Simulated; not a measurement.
Input (CCSDT/cc-pVDZ):

Input:
```yaml
crystal:
  periodic: [false, false, false]
  atoms:
    - {symbol: F, position_ang: [0.66129131, 0.55969475, -0.91586189]}
    - {symbol: H, position_ang: [0.63578828, 0.50609220, -1.85111092]}
    - {symbol: O, position_ang: [-0.64788078, -0.54862392, 0.88881943]}
    - {symbol: H, position_ang: [-0.09629522, -1.12242228, 1.45431959]}
    - {symbol: H, position_ang: [-0.13496538, -0.11661944, 0.11449407]}
    - {symbol: H, position_ang: [-1.17310316, 0.08468821, 1.41449881]}
basis:
  gaussian:
    orbitals: cc-pVDZ
total_charge: 1
magnetization: {spin_polarized: false}
correlation: {method: ccsdt, electrons: outside_noble_gas}
```

End of the output:

```
integrals: 0.02 GiB planned
827 factors; integrals over basis functions are off by at most 2.0e-7 eV
mean field: 0.10 GiB planned
mean field evaluation 1: about -4794.0204 eV, gradient 5.7e1 eV
mean field evaluation 2: about -4794.0199 eV, gradient 5.7e1 eV
mean field evaluation 4: about -4798.9805 eV, gradient 2.0e0 eV
mean field evaluation 8: about -4798.9932 eV, gradient 1.7e-1 eV
mean field evaluation 16: about -4798.9926 eV, gradient 4.4e-1 eV
mean field -4798.99321783 eV, -176.3597478809 hartree, gradient 1.3e-6 eV, S^2 0.000000; 0 other end points of the search recorded, 0 dependent functions left out
2 core orbitals not correlated
reference -4798.99321783 eV, -176.3597478809 hartree; 8, 8 occupied and 38, 38 virtual orbitals, 827 factors
second order -11.19608437 eV of doubles, -0.00000000 eV of singles
coupled cluster: 0.26 GiB planned
cycle   1  -11.37632251 eV  change   -1.8e-1 eV  update   5.6e-2
cycle   2  -11.66790371 eV  change   -2.9e-1 eV  update   2.0e-2
cycle   3  -11.78220154 eV  change   -1.1e-1 eV  update   8.7e-3
cycle   4  -11.76875485 eV  change    1.3e-2 eV  update   1.8e-3
cycle   5  -11.76661255 eV  change    2.1e-3 eV  update   8.6e-4
cycle   6  -11.76739082 eV  change   -7.8e-4 eV  update   2.7e-4
cycle   7  -11.76754157 eV  change   -1.5e-4 eV  update   1.2e-4
cycle   8  -11.76748845 eV  change    5.3e-5 eV  update   5.2e-5
cycle   9  -11.76745625 eV  change    3.2e-5 eV  update   1.6e-5
cycle  10  -11.76746852 eV  change   -1.2e-5 eV  update   6.3e-6
cycle  11  -11.76745502 eV  change    1.4e-5 eV  update   2.4e-6
cycle  12  -11.76745509 eV  change   -6.9e-8 eV  update   9.5e-7
Total energy: -4810.76067292 eV, -176.7921938790 hartree
```

It need not be the lowest isomer of its formula.
